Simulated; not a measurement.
`Sc1ccc(-c2ccc(-c3ccc(-c4ccc(-c5ccc(-c6ccc(S)s6)s5)s4)s3)s2)s1`, relaxed as a singlet with RKS PBE-D4/def2-SVP, starting from the GFN2-xTB geometry. Force threshold 0.03 eV/Å.

Single mean-field runs in def2-SVP are fitted with def2-universal-jkfit.

Start:

```
atom    x (Å)     y (Å)    z (Å)
  S1  -1.4613   12.1808   1.4531
  C2  -0.7598   10.6238   1.0575
  C3   0.4774   10.4111   0.5204
  C4   0.7522    9.0491   0.3224
  C5  -0.2695    8.2165   0.7038
  C6  -0.3243    6.7966   0.6479
  C7  -1.3663    5.9635   0.9840
  C8  -1.0756    4.6091   0.8051
  C9   0.1967    4.3802   0.3335
 C10   0.8191    3.1379   0.0411
 C11   2.1085    2.9087  -0.3850
 C12   2.3976    1.5585  -0.5828
 C13   1.3333    0.7240  -0.3139
 C14   1.2878   -0.6940  -0.4132
 C15   2.3213   -1.5560  -0.7135
 C16   1.9387   -2.8971  -0.7251
 C17   0.6057   -3.0917  -0.4394
 C18  -0.0998   -4.3218  -0.3666
 C19  -1.4348   -4.5331  -0.1066
 C20  -1.7946   -5.8823  -0.1054
 C21  -0.7405   -6.7311  -0.3637
 C22  -0.7528   -8.1544  -0.4332
 C23  -1.8192   -9.0059  -0.2762
 C24  -1.4814  -10.3616  -0.4086
 C25  -0.1533  -10.5483  -0.6687
 S26   0.7029  -12.0574  -0.9132
 S27   0.7113   -9.0512  -0.7533
 S28   0.7282   -5.8331  -0.6168
 S29  -0.1922   -1.5729  -0.1474
 S30  -0.0548    1.6408   0.2000
 S31   1.0530    5.8802   0.1014
 S32  -1.6158    9.1377   1.3274
 H33  -2.6038   11.6957   1.9354
 H34   1.1583   11.2067   0.2795
 H35   1.6733    8.6780  -0.0906
 H36  -2.3093    6.3344   1.3453
 H37  -1.7651    3.8096   1.0114
 H38   2.8123    3.7063  -0.5451
 H39   3.3525    1.1984  -0.9191
 H40   3.3238   -1.2220  -0.9095
 H41   2.6070   -3.7144  -0.9300
 H42  -2.1215   -3.7253   0.0749
 H43  -2.7939   -6.2313   0.0796
 H44  -2.8184   -8.6678  -0.0736
 H45  -2.1887  -11.1667  -0.3162
 H46  -0.3643  -12.8283  -0.7070
```

| step | energy (eV) | largest force component (eV/Å) | SCF passes |
| --- | --- | --- | --- |
| 1 | -111687.0582 | 0.838 | 25 |
| 2 | -111687.4421 | 0.264 | 21 |
| 3 | -111687.4818 | 0.075 | 22 |
| 4 | -111687.4841 | 0.132 | 21 |
| 5 (rejected) | -111687.4782 | 0.198 | 21 |
| 6 | -111687.4871 | 0.064 | 21 |
| 7 | -111687.4927 | 0.229 | 22 |
| 8 (rejected) | -111687.4917 | 0.702 | 22 |
| 9 | -111687.5001 | 0.185 | 22 |
| 10 | -111687.5073 | 0.125 | 22 |
| 11 | -111687.5145 | 0.149 | 22 |
| 13 | -111687.5221 | 0.087 | 21 |
| 15 | -111687.5296 | 0.369 | 21 |
| 17 | -111687.5517 | 0.191 | 21 |
| 19 | -111687.5691 | 0.107 | 21 |
| 21 | -111687.5749 | 0.063 | 21 |
| 23 | -111687.5791 | 0.255 | 21 |
| 25 | -111687.5862 | 0.007 | 21 |
| 27 | -111687.5867 | 0.047 | 21 |
| 29 | -111687.5870 | 0.013 | 22 |
| 30 | -111687.5871 | 0.020 | 21 |

Force components are those of the run's own axes.

End:

```xyz
46

S    -1.681   12.273    1.224
C    -0.883   10.719    1.002
C     0.430   10.504    0.603
C     0.736    9.133    0.406
C    -0.340    8.279    0.657
C    -0.390    6.838    0.597
C    -1.450    5.978    0.888
C    -1.135    4.612    0.715
C     0.177    4.392    0.284
C     0.844    3.150    0.000
C     2.160    2.924   -0.418
C     2.468    1.559   -0.607
C     1.396    0.702   -0.337
C     1.354   -0.734   -0.427
C     2.394   -1.617   -0.733
C     2.000   -2.973   -0.737
C     0.649   -3.165   -0.432
C    -0.102   -4.389   -0.341
C    -1.432   -4.584    0.045
C    -1.835   -5.938    0.026
C    -0.825   -6.813   -0.380
C    -0.887   -8.249   -0.521
C    -2.020   -9.066   -0.523
C    -1.719  -10.448   -0.631
C    -0.357  -10.709   -0.723
S     0.405  -12.271   -1.008
S     0.562   -9.219   -0.689
S     0.638   -5.924   -0.751
S    -0.132   -1.621   -0.148
S    -0.008    1.626    0.160
S     1.018    5.920    0.098
S    -1.759    9.206    1.103
H    -1.959   12.146    2.557
H     1.145   11.328    0.473
H     1.727    8.763    0.108
H    -2.432    6.343    1.222
H    -1.842    3.790    0.897
H     2.875    3.742   -0.583
H     3.449    1.195   -0.941
H     3.418   -1.279   -0.941
H     2.681   -3.809   -0.948
H    -2.085   -3.754    0.349
H    -2.834   -6.284    0.320
H    -3.039   -8.665   -0.448
H    -2.470  -11.250   -0.642
H     1.090  -12.358    0.174
```

By distances, no bond broke or formed. The bond that changes most is S26–H46, from 1.33 to 1.37 Å (atoms count from 1).

The force fell under the threshold at step 25, but the optimiser went on. No frequencies were taken in this run, so the end may be a saddle point.

Hardware: 2 threads of AMD EPYC 7R13 on a shared host and a share (18 GiB) of an NVIDIA H100 80GB HBM3. Wall time 1.9 min, peak host memory 1.1 GiB.
